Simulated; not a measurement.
Species: CH$_{5}$BN$_{2}$, SMILES `N/B=C/N` with one electron removed (charge 1, multiplicity 2), formula CH5BN2.

Q: How many basis functions does frozen-core CCSD(T)/cc-pVTZ // B3LYP-D3(BJ)/def2-TZVP use, how many core orbitals are frozen, and how many electrons are correlated?

A: 190 basis functions and 4 frozen orbitals, which leaves 21 correlated electrons. Core time is of the order of minutes.
